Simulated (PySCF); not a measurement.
Members of one series of related molecules.

All values: CAM-B3LYP/def2-SVPD (PySCF) at GFN2-xTB geometries, gas phase, one conformer each. Core orbitals are frozen in the response; Δα² is half the sum of the squared differences of the principal polarisabilities.

**Question.** Rank by mean static polarisability, highest first.
A. `CSC1=NN=NC(Cl)=C1`
B. `Fc1ccnnn1`
C. `c1cc(C2CC2)nnn1`
D. `CSc1ccnnn1`
E. `[SiH3]C1=NN=NC=C1`
F. `FC(F)(F)c1ccnnn1`

**Answer.** A (15.48 Å³), D (12.96 Å³), C (12.72 Å³), E (11.62 Å³), F (9.67 Å³), B (7.71 Å³).

**Question.** Rank by dipole moment, lowest first.
A. `[CH3:1][S:2][c:3]1[cH:4][c:5]([CH3:6])[n:7][n:8][n:9]1` with C1–S2–C3–C4 180°
B. `n1c(ccnn1)F`
C. `[SiH3]C1=NN=NC=C1`
D. `n1ccc(nn1)C(F)(F)F`
E. `[cH:1]1[cH:2][c:3]([CH:4]2[CH2:5][CH2:6]2)[n:7][n:8][n:9]1` with C2–C3–C4–C5 146°
F. `[CH3:1][S:2][c:3]1[cH:4][c:5]([Cl:6])[n:7][n:8][n:9]1` with C1–S2–C3–C4 180°

**Answer.** A (3.72 D), F (3.93 D), D (4.49 D), B (4.66 D), C (4.92 D), E (5.22 D).

**Question.** Rank by HOMO–LUMO gap, lowest first.
A. `CSC1=NN=NC=C1`
B. `O=Cc1nnncc1`
C. `COC(=O)C1=NN=NC=C1`

**Answer.** B (6.83 eV), C (7.14 eV), A (7.72 eV).

All values together:

| SMILES | change | formula | μ (D) | HOMO (eV) | LUMO (eV) | α (Å³) | Δα (Å³) | electrons | α per electron (Å³) |
| --- | --- | --- | --- | --- | --- | --- | --- | --- | --- |
| CSc1ccnnn1 | parent | C4H5N3S | 3.77 | -8.46 | -0.74 | 12.96 | 8.61 | 66 | 0.196 |
| Fc1ccnnn1 | SCH3 replaced by F | C3H2FN3 | 4.66 | -8.97 | -1.22 | 7.71 | 4.31 | 50 | 0.154 |
| CSc1cc(C)nnn1 | H replaced by CH3 | C5H7N3S | 3.72 | -8.32 | -0.65 | 15.02 | 10.20 | 74 | 0.203 |
| COC(=O)c1ccnnn1 | SCH3 replaced by COOCH3 | C5H5N3O2 | 3.28 | -8.75 | -1.61 | 12.30 | 7.60 | 72 | 0.171 |
| c1cc(C2CC2)nnn1 | SCH3 replaced by cPr | C6H7N3 | 5.22 | -8.32 | -0.55 | 12.72 | 6.92 | 64 | 0.199 |
| [SiH3]c1ccnnn1 | SCH3 replaced by SiH3 | C3H5N3Si | 4.92 | -8.51 | -0.89 | 11.62 | 5.95 | 58 | 0.200 |
| CSc1cc(Cl)nnn1 | H replaced by Cl | C4H4ClN3S | 3.93 | -8.67 | -1.05 | 15.48 | 11.78 | 82 | 0.189 |
| FC(F)(F)c1ccnnn1 | SCH3 replaced by CF3 | C4H2F3N3 | 4.49 | -9.14 | -1.53 | 9.67 | 4.72 | 74 | 0.131 |
| O=Cc1ccnnn1 | SCH3 replaced by CHO | C4H3N3O | 2.72 | -8.99 | -2.16 | 9.81 | 6.32 | 56 | 0.175 |

Conformers: `[CH3:1][S:2][c:3]1[cH:4][cH:5][n:6][n:7][n:8]1` with C1–S2–C3–C4 180°; `[CH3:1][S:2][c:3]1[cH:4][c:5]([CH3:6])[n:7][n:8][n:9]1` with C1–S2–C3–C4 180°; `[CH3:1][O:2][C:3](=[O:4])[c:5]1[cH:6][cH:7][n:8][n:9][n:10]1` with C1–O2–C3–O4 0°, O2–C3–C5–C6 180°; `[cH:1]1[cH:2][c:3]([CH:4]2[CH2:5][CH2:6]2)[n:7][n:8][n:9]1` with C2–C3–C4–C5 146°; `[CH3:1][S:2][c:3]1[cH:4][c:5]([Cl:6])[n:7][n:8][n:9]1` with C1–S2–C3–C4 180°; `[O:1]=[CH:2][c:3]1[cH:4][cH:5][n:6][n:7][n:8]1` with O1–C2–C3–C4 0°.

**Question.** Give the shifts from the parent, `CSc1ccnnn1`.

**Answer.** 
| SMILES | change in μ (D) | change in HOMO (eV) | change in LUMO (eV) | change in mean α (Å³) |
| --- | --- | --- | --- | --- |
| Fc1ccnnn1 | +0.89 | -0.51 | -0.48 | -5.25 |
| CSc1cc(C)nnn1 | -0.05 | +0.14 | +0.09 | +2.06 |
| COC(=O)c1ccnnn1 | -0.49 | -0.29 | -0.87 | -0.66 |
| c1cc(C2CC2)nnn1 | +1.45 | +0.14 | +0.19 | -0.24 |
| [SiH3]c1ccnnn1 | +1.15 | -0.05 | -0.15 | -1.34 |
| CSc1cc(Cl)nnn1 | +0.16 | -0.21 | -0.31 | +2.52 |
| FC(F)(F)c1ccnnn1 | +0.72 | -0.68 | -0.79 | -3.29 |
| O=Cc1ccnnn1 | -1.05 | -0.53 | -1.42 | -3.15 |

**Question.** How closely does the mean polarisability follow the number of electrons in this set?

**Answer.** The correlation coefficient is 0.75; α per electron runs from 0.131 to 0.203 Å³.

Time and hardware: 9 timed runs behind this (TDDFT CAM-B3LYP/def2-SVPD; inputs of 9 to 16 atoms) took 24 to 91 s of wall time each (median 60 s), on one thread of various Arm Neoverse and Intel Xeon processors (where recorded). Some hosts were shared, so the times are rough.
